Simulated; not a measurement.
The numbers below are computed, except where a source is named.
The dubnium ion Db+, configuration [Rn] 5f14 6d2.5 7s1.5 (fractional occupations, a model configuration). Level of theory: Dirac Kohn-Sham, PBE, spin-unpolarised, spherical densities, finite nucleus; open shells are shared between the two j in proportion to 2j + 1; Fermi nuclear charge, rms radius 5.96 fm (estimated from 0.836 A^(1/3) + 0.57 fm) (a radial shooting solver on a logarithmic mesh with Libxc functionals).

Spin-orbit splittings of the eigenvalues, e(l+1/2) - e(l-1/2), with zeta = 2 splitting/(2l+1) and mean radii in bohr:

shell,occ.,splitting (eV),zeta (eV),<r> j=l-1/2,<r> j=l+1/2
2p,6,7571,5048,0.03592,0.04810
3p,6,1803,1202,0.1111,0.1328
3d,10,331.9,132.8,0.1136,0.1197
4p,6,500.1,333.4,0.2531,0.2937
4d,10,85.91,34.36,0.2861,0.2974
4f,14,24.53,7.009,0.2781,0.2834
5p,6,135.1,90.08,0.5285,0.6119
5d,10,19.69,7.875,0.6598,0.6872
5f,14,3.333,0.9524,0.8879,0.9144
6p,6,22.69,15.13,1.220,1.486
6d,2.5,1.307,0.5229,2.226,2.396
7p,0,1.971,1.314,3.606,4.372

Timing: the calculation behind this took 0.27 s of wall time on one thread (processor not recorded).
